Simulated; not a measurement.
A nudged elastic band was laid between two geometries of AlF2H4N + FH (10 atoms, charge 0, multiplicity 1).

Computed with RKS r2SCAN-D4/def2-SVP.

- movable images: 5
- climbing image: yes
- spring: 5.0 eV/Å²
- optimiser: quadratic models (default)
- start path: through a guess of the saddle point
- force threshold: 0.03 eV/Å
- iteration limit: 60
- end points: relaxed

Initial state:

```xyz
10
Properties=species:S:1:pos:R:3
Al -0.443 -0.741 0.794
H 1.141 -0.992 0.927
F -1.304 -2.036 0.174
F -1.130 0.123 2.052
H 0.380 0.880 -0.948
N -0.579 0.585 -0.697
H 1.908 -0.056 0.129
F 2.166 0.629 -0.493
H -1.032 0.196 -1.527
H -1.107 1.413 -0.409
```

Final state:

```xyz
10
Properties=species:S:1:pos:R:3
Al -0.655 -0.569 0.630
H 1.232 -0.966 1.062
F -0.914 -2.162 0.252
F -0.918 -0.019 2.172
H 0.864 0.842 -0.922
N -0.708 0.642 -0.721
H 1.426 -0.450 0.504
F 1.843 0.779 -0.834
H -1.079 0.338 -1.621
H -1.091 1.566 -0.521
```

Problem. What changes between the two ends?

Solution. Bonds broken: H5–N6, H7–F8. Bonds formed: H2–H7, H5–F8. AlF2H4N + FH becomes AlF2H2N + FH + H2.

Problem. Give the energies along the band, and the barrier.

Solution. The run converged. The highest image is number 4 of 0 to 6, 0.79 eV above the first end and 0.05 eV above the last; the last end lies 0.73 eV above the first. A vibrational analysis at the climbing image gives one clearly imaginary mode, 585i cm⁻¹, and a faint second one (12i cm⁻¹) that may be numerical noise or a soft torsion: probably a first-order saddle point. The orbitals stay closed-shell, which can raise the energy where a bond breaks towards radicals; this wasn't checked here.

```
image  path coordinate (Å)  energy (eV)  H5–N6 (Å)  H7–F8 (Å)  H2–H7 (Å)
    0                 0.00         0.00       1.03       0.96       1.45
    1                 0.26         0.04       1.04       0.98       1.31
    2                 0.52         0.20       1.06       1.03       1.17
    3                 0.78         0.60       1.16       1.21       0.99
    4                 1.04         0.79       1.34       1.46       0.85
    5                 1.30         0.75       1.52       1.70       0.80
    6                 1.56         0.73       1.60       1.86       0.78
```

Problem. What is the geometry of the highest image?

Solution. 
```xyz
10
Properties=species:S:1:pos:R:3:forces:R:3
Al -0.560 -0.604 0.672 0.01 0.01 -0.01
H 1.207 -0.928 0.888 0.00 -0.01 0.00
F -1.027 -2.142 0.254 -0.01 -0.01 0.01
F -0.930 0.061 2.147 -0.01 -0.01 0.01
H 0.714 0.804 -0.820 -0.01 0.00 0.00
N -0.609 0.625 -0.727 -0.01 -0.01 0.00
H 1.464 -0.327 0.342 0.00 0.01 -0.01
F 1.800 0.711 -0.626 0.00 0.00 0.00
H -0.991 0.286 -1.612 0.00 0.00 0.00
H -1.069 1.513 -0.517 0.01 0.00 0.00
```

Run time: 58 s on 2 threads of Intel(R) Xeon(R) 6975P-C (Granite Rapids) (shared host), peak memory 0.18 GiB.
